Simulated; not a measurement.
Calculated with an electronic-structure code (gas phase, PBE0-D4/def2-TZVP geometries, no zero-point term in ΔE). CCSD(T)/CBS adds triple-zeta CCSD(T) − MP2 to the extrapolated MP2 energy (def2 sets, frozen cores). DFT in def2-TZVPP. One conformer a species, not always the lowest.

Consider the formal exchange of groups at the Si–C bond: `CC([SiH3])CCl` + `F[SiH](F)Cl` → `F[SiH](F)[SiH3]` + `CC(Cl)CCl`.

`CC([SiH3])CCl`:

Cartesian coordinates in Å:
```
C -0.416 -0.580 -1.331
C 0.208 0.288 -0.243
Si -1.103 0.853 0.998
C 1.333 -0.405 0.491
Cl 2.718 -0.805 -0.581
H 0.335 -0.882 -2.064
H -1.208 -0.047 -1.860
H -0.852 -1.490 -0.908
H 0.610 1.204 -0.696
H -0.501 1.737 2.032
H -1.704 -0.330 1.674
H -2.174 1.595 0.283
H 1.749 0.217 1.284
H 1.007 -1.353 0.921
```

`F[SiH](F)Cl`:

Z-matrix (Å, degrees):
```
Si
F 1 1.577
Cl 1 2.018 2 109.0
F 1 1.577 2 107.6 3 118.1
H 1 1.465 2 109.8 3 -122.4
```

`F[SiH](F)[SiH3]`:

Cartesian coordinates in Å:
```
F -0.597 -0.642 -2.061
Si -0.668 -0.794 -0.477
F -0.089 -2.235 -0.120
Si 0.660 0.853 0.527
H -2.101 -0.789 -0.098
H 0.126 2.193 0.167
H 0.606 0.686 2.004
H 2.064 0.729 0.059
```

`CC(Cl)CCl`:

Cartesian coordinates in Å:
```
C 0.975 -0.506 0.705
C -0.374 -0.449 0.034
Cl -1.677 -0.601 1.266
C -0.649 0.840 -0.710
Cl 0.453 1.011 -2.102
H 1.762 -0.424 -0.047
H 1.085 0.315 1.417
H 1.098 -1.447 1.240
H -0.513 -1.295 -0.640
H -1.663 0.853 -1.102
H -0.497 1.703 -0.062
```

```tsv
level	ΔE (kJ/mol)
ωB97X-V	149.8
HF/def2-TZVPP	157.5
```

What does CCSD(T)/CBS give? (Estimate.)

Computed: +155.5 kJ/mol. The listed levels differ from it by -5.7, 2.0 kJ/mol.

Largest T1 diagnostic among the species: 0.013.

The D4 term adds +3.8 kJ/mol with B3LYP and +2.1 kJ/mol with PBE0; it sums over pairs of atoms, weighted by their polarisabilities, and B3LYP, whose exchange is more repulsive, gets the larger term. From PBE to PBE0 (25 % exact exchange), in def2-TZVPP and without D4, ΔE moves by +8.4 kJ/mol.

B3LYP here is the variant with VWN-RPA as its local correlation; programs differ in this.

CCSD(T)/CBS has its own doubt, a few kJ/mol and more with outer-core shells, so smaller differences from it don't rank the levels.

Wall-clock times of runs on species here (5 to 14 atoms): PBE0-D4/def2-TZVPP single point (4 runs), 2.5 to 3.8 s each; wB97X-V/def2-TZVPP single point (4 runs), 5.5 to 9.5 s each; PBE0-D4/def2-TZVP relaxation (4 runs), 18 to 26 s each; CCSD(T)/def2-TZVPP single point (4 runs), 21 s to 11 min each; PBE0-D4/def2-TZVP vibrational analysis (3 runs), 52 s to 2 min each. They ran on 2 to 4 threads of Arm Neoverse V2 or Intel Xeon Platinum 8488C (where recorded). Some hosts were shared, and the program was a development build.
